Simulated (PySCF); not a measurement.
Members of the series CXY, Y = silyl; each row names its spin state. Gas-phase values, no solvent. One relaxed conformer stands for each flexible species; it need not be the lowest. Strings in code marks are SMILES.

Method: PySCF with PBE-D3(BJ)/def2-TZVP // PBE0-D3(BJ)/def2-TZVP. All candidates: neutral, multiplicity 3. 

| Quantity | Value |
|---|---|
| highest occupied spin orbital | -5.37 eV |
| dipole moment | 0.59 D |

Task: Name which member has these values.
(A) `C#C[C][SiH3]` (lower triplet)
(B) `[C-]#[N+][C][SiH3]` (lower triplet)
(C) `N#C[C][SiH3]` (lower triplet)

Result: A, `C#C[C][SiH3]` (lower triplet). The others give `[C-]#[N+][C][SiH3]` (lower triplet): -5.85 eV, 3.54 D; `N#C[C][SiH3]` (lower triplet): -6.46 eV, 3.41 D
